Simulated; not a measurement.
Values are calculated unless marked as measured or tabulated.
Species: Po+. Configuration: [Xe] 4f14 5d9.5 6s2 6p3.5 (fractional occupations, a model configuration). Level of theory: Dirac Kohn-Sham, PBEsol, spin-unpolarised, spherical densities, finite nucleus; open shells are shared between the two j in proportion to 2j + 1; Fermi nuclear charge, rms radius 5.5628 fm (a radial shooting solver on a logarithmic mesh with Libxc functionals).

Radial electron density D(r) = 4 pi r^2 rho(r):

r (bohr)  D(r) (e/bohr)
0.00128           20.21
0.001491          24.83
0.001735          30.31
0.00202           36.76
0.002352          44.21
0.002738          52.69
0.003187          62.13
0.003711          72.36
0.00432           83.09
0.005029          93.85
0.005854          104.1
0.006815          113.0
0.007934          119.8
0.009237          123.8
0.01075           124.6
0.01252           122.4
0.01457           118.0
0.01697           113.2
0.01975           110.2
0.02299           111.4
0.02677           118.3
0.03116           130.3
0.03628           144.4
0.04223           155.5
0.04916           158.6
0.05724           152.1
0.06663           139.3
0.07695           128.7
0.08958           126.9
0.1043            136.0
0.1214            147.9
0.1413            149.1
0.1645            133.0
0.1916            107.4
0.223             89.25
0.2596            88.73
0.3022            98.71
0.3518            102.1
0.4096            89.44
0.4768            66.36
0.5551            45.51
0.6462            33.83
0.7523            29.14
0.8758            25.80
1.02              20.93
1.187             15.21
1.382             10.37
1.609             7.107
1.873             5.095
2.18              3.706
2.538             2.567
2.955             1.602
3.44             0.8677
4.005            0.3971
4.662            0.1509
5.427           0.04648
6.318           0.01114
7.355          0.001979
8.563         0.0002495

D(r) has 4 maxima, at r = 0.0103, 0.0480, 0.133, 0.338 bohr, and minima at 0.0206, 0.0847, 0.242 bohr, inside which lie 2.04, 10.97, 30.15 electrons.

Timing: the calculation behind this took 0.18 s of wall time on one thread (processor not recorded).
